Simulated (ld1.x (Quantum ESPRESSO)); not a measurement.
**mendelevium (Md): one change to a TM semilocal potential, before and after**

ld1.x (Quantum ESPRESSO) 7.5 input, shortened:

```
&input
   title='Md', zed=101., rel=1, dft='PBE', iswitch=3,
   config='[Rn] 5f13 6d1 7s1 7p0'
 /
 &inputp
   pseudotype=1, tm=.true., lloc=3,
   nlcc=.true.
 /
4
7S  1  0   1.00   0.00  2.70  2.70  0.0
7P  2  1   0.00   0.00  4.20  4.20  0.0
6D  3  2   1.00   0.00  3.40  3.40  0.0
5F  4  3  13.00   0.00  0.85  0.85  0.0
 &test
   configts(1)='5f13 6d1 7s1 7p0'
 /
```

Change: all radii but the core radius scaled by about 1.18 (s 3.18, p 4.96, d 4.02, f 1.00 bohr).

Cutoffs: the cutoffs (Ry, on a coarse ladder) from which the occupation-weighted sum of valence levels, in a spherical-Bessel basis at the reference potential, stays within 10 and 1 mRy of its value at 400 Ry; they do not see the model core or the augmentation charge, which bear on the density cutoff. Errors are all-electron minus pseudo energies relative to the spin-unpolarised reference configuration.

Q: Predict the effect on cutoff, ghosts and configuration errors.

A: Of the 7 tests that both files solve, the error grows in 4 and shrinks in 2 by more than 15 % and 0.3 meV (median size 7.6 → 10.9 meV); neither file shows a bound ghost. A semilocal file is local in each channel, so a ghost entry of none says nothing of the separable form that plane-wave codes build from it.

| quantity | base | changed |
| --- | --- | --- |
| cutoff, loose | 300 Ry | 230 Ry |
| cutoff, tight | over 300 Ry | 300 Ry |
| loose cutoff by channel (10 mRy a level) | s 6 Ry, d 8 Ry, f 230 Ry | s 6 Ry, d 8 Ry, f 180 Ry |
| bound ghosts | none | none |
| error for 5f13 6d0 7s2 7p0, meV [ΔE -3.70 eV] | +1.7 | +3.6 |
| error for 5f13 6d0 7s1 7p0, meV [ΔE 3.11 eV] | -4.5 | +0.7 |
| error for 5f13 6d0 7s0 7p0, meV [ΔE 15.89 eV] | -72 | -61 |
| error for 5f13 6d1 7s0 7p0, meV [ΔE 6.73 eV] | -7.6 | -11 |
| error for 5f12 6d1 7s1 7p0, meV [ΔE 11.08 eV] | -413 | -483 |
| error for 5f13 6d0.5 7s1.5 7p0, meV [ΔE -1.85 eV] | +1.5 | +2.1 |
| error for 5f12 6d1 7s2 7p0, meV [ΔE 3.35 eV] | -432 | -477 |

Time and hardware: two timed runs behind this took 2.5 s of wall time each, on one thread (processor not recorded).
